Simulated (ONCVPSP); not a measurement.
# LDA (Perdew-Zunger) ONCV dataset for iodine (I), scalar-relativistic all-electron reference.

- Element: iodine (I)
- Generator: ONCVPSP 4.0.1
- Type: optimised norm-conserving Vanderbilt (ONCV)
- Functional: LDA (Perdew-Zunger)
- Relativity: scalar-relativistic
- Frozen core: [Kr] 4d10
- Valence charge: 7
- Reference configuration: 5s2 5p5
- Partial waves: 5s: rc 1.65 bohr, ncon 4, nbas 8, qcut 4.8 1/bohr, 2 projectors, debl 4 Ha; 5p: rc 1.65 bohr, ncon 3, nbas 7, qcut 4.8 1/bohr, 1 projector; d scattering state at 0.24 Ha: rc 1.40 bohr, ncon 3, nbas 7, qcut 8 1/bohr, 2 projectors, debl 2.6 Ha
- Local potential: polynomial inside 1.30 bohr (lpopt 5, dvloc0 3 Ha)
- Core correction: Teter function, fcfact 3.25, rcfact 1.05

All-electron outer shells of the reference configuration (LDA (Perdew-Zunger), scalar-relativistic, ld1.x):

| shell | level (eV) | outermost node (bohr) | outermost maximum (bohr) |
| --- | --- | --- | --- |
| 4p | -127.33 | 0.37 | 0.72 |
| 4d | -50.33 | 0.35 | 0.78 |
| 5s | -17.65 | 0.88 | 1.70 |
| 5p | -7.25 | 0.96 | 2.02 |

(1) Does the generator finish with these settings?

Answers

(1) No. ONCVPSP 4.0.1 stopped with "ERROR pspot: first pseudo wave function has node, program will stop": the optimised pseudo-wave of the first projector has a node, so the radial equation cannot be inverted for a potential. It happened in the s channel.

The ONCVPSP run behind this lasted 0.23 s of wall time on one thread (processor not recorded).
